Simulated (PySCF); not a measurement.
Cf⁹⁴⁺ (californium, charge +94): Hartree-Fock from Schrödinger to Dirac-Coulomb-Breit

Occupied: 1s1/2, 2s1/2. Hartree-Fock calculated with PySCF 2.14 in an even-tempered Gaussian basis (15 s from 33 bohr⁻², ratio 2.7; 13 p from 40 bohr⁻², ratio 2.7), Gaussian nucleus throughout. NR is non-relativistic, sf-X2C the spin-free one-electron X2C Hamiltonian, X2C adds the bare one-electron spin-orbit term, X2C-SNSO screens it by Boettger's factors, DC is four-component Dirac-Coulomb, and the Gaunt and Breit terms are added at first order (total energies over the DC spinors, levels after relaxing the spinors in that mean field). QED terms are absent. Levels marked empty are virtual spinors of this ion.

```
   level (eV)         NR     sf-X2C        X2C   X2C-SNSO
        1s1/2  -127941.4  -149681.3  -149681.3  -149681.3
        2s1/2   -31213.4   -38006.0   -38006.0   -38006.0
2p1/2 (empty)   -30653.6   -32928.5   -37283.7   -37160.2
2p3/2 (empty)   -30653.6   -32928.5   -31507.7   -31533.7
3s1/2 (empty)   -13546.1   -15846.5   -15846.5   -15846.5
```

Q: Where do the four-component calculations put these levels?

A: 1s1/2: DC -149943.8, DC+Gaunt -149489.1, DC+Breit -149495.1; 2s1/2: DC -38044.3, DC+Gaunt -37984.7, DC+Breit -37990.8; 2p1/2 (empty): DC -37214.8, DC+Gaunt -37108.5, DC+Breit -37120.3; 2p3/2 (empty): DC -31541.2, DC+Gaunt -31491.9, DC+Breit -31504.2; 3s1/2 (empty): DC -15856.9, DC+Gaunt -15840.6, DC+Breit -15843.2 (eV).

```json
{"Hamiltonian": "NR", "E (hartree)": "-11849.9888", "E − E(DC) (hartree)": "2165.2742", "CPU seconds": "0.19"}
{"Hamiltonian": "sf-X2C", "E (hartree)": "-14004.0746", "E − E(DC) (hartree)": "11.1884", "CPU seconds": "0.12"}
{"Hamiltonian": "X2C", "E (hartree)": "-14004.0746", "E − E(DC) (hartree)": "11.1884", "CPU seconds": "0.12"}
{"Hamiltonian": "X2C-SNSO", "E (hartree)": "-14004.0746", "E − E(DC) (hartree)": "11.1884", "CPU seconds": "0.12"}
{"Hamiltonian": "DC", "E (hartree)": "-14015.2630", "E − E(DC) (hartree)": "0.0000", "CPU seconds": "2.2"}
{"Hamiltonian": "DC+Gaunt", "E (hartree)": "-13996.1681", "E − E(DC) (hartree)": "19.0948", "CPU seconds": "3.6"}
{"Hamiltonian": "DC+Breit", "E (hartree)": "-13996.6275", "E − E(DC) (hartree)": "18.6355", "CPU seconds": "28"}
```

Weight of the small component: 1s1/2 0.149, 2s1/2 0.0375, 2p1/2 0.0372, 2p3/2 0.0314, 3s1/2 0.0157.

Koopmans' value for the highest occupied level at DC+Breit: 37990.8 eV, against an ionisation energy of 37900 ± 400 eV (theoretical estimate listed by NIST; NIST Atomic Spectra Database, ionization energies); the former lacks relaxation, correlation, QED and recoil.

The whole ladder took 35 s of wall time on 1 thread of Neoverse-V2 (shared host), launched as `OMP_NUM_THREADS=1 python relrun2.py TASK.json OUT` (a driver that calls PySCF for each Hamiltonian).
